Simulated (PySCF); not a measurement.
Structure with atom numbers: `[CH3:1][PH:2][c:3]1[cH:4][cH:5][cH:6][cH:7][c:8]1[CH3:9]`. Each H is labelled by its parent atom.

Method: GFN2-xTB geometry, PBE0/pcSseg-1 with gauge-including orbitals, in PySCF 2.14.0 with density-fitted response routines (rapidly exchanging positions averaged, in vacuum, one computed conformer, non-relativistic Hamiltonian).

Chemical shifts δ = σref − σ; TMS for 13C (186.93 ppm), all at this level.

**Question.** Do the 13C shifts follow the atomic charges (in e)? Tabulate both.

**Answer.** 
```
atoms  hybridisation  δ (ppm)  σ para (ppm)  Hirshfeld    IAO  Mulliken  ESP-fitted
   C8            sp2    146.1          -218      +0.01  +0.02     -0.28       +0.28
   C3            sp2    145.8          -224      -0.05  -0.20     -0.37       -0.01
   C4            sp2    140.7          -207      -0.05  -0.15     -0.05       +0.03
   C7            sp2    134.7          -199      -0.05  -0.16     -0.03       -0.38
   C6            sp2    134.5          -203      -0.05  -0.15     -0.07       -0.03
   C5            sp2    131.6          -199      -0.05  -0.16     -0.06       -0.35
   C9            sp3     22.7           -83      -0.12  -0.43     -0.16       -0.40
   C1            sp3     11.9           -77      -0.17  -0.60     -0.48       -0.10
```

Correlation coefficients of δ with charge over these carbons: Hirshfeld +0.91, IAO +0.93, Mulliken +0.46, ESP-fitted +0.37; with the paramagnetic shielding -1.00. Among the 6 sp2 carbons alone: Hirshfeld +0.56, IAO +0.41, Mulliken -0.84, ESP-fitted +0.81. With so few points, grouped by hybridisation, these coefficients are fragile. Charge is one influence among several: hybridisation and low-lying excitations act through the paramagnetic term.

Shifts are as computed. Against solution values, carbons near 30 ppm lie about +3 ppm off and those near 130 ppm about +5 ppm. Of 1211 compounds with measured shifts, 218 miss one by over three times the rms of a fit or turn the order of signals round; such compounds aren't used in these exercises.

Timing: the PBE0/pcSseg-1 NMR shielding run behind this (20 atoms in its input) needed 41 s (wall time) on one thread of Arm Neoverse V1, with a peak memory of 1 GiB. The host was shared, so the time is rough.
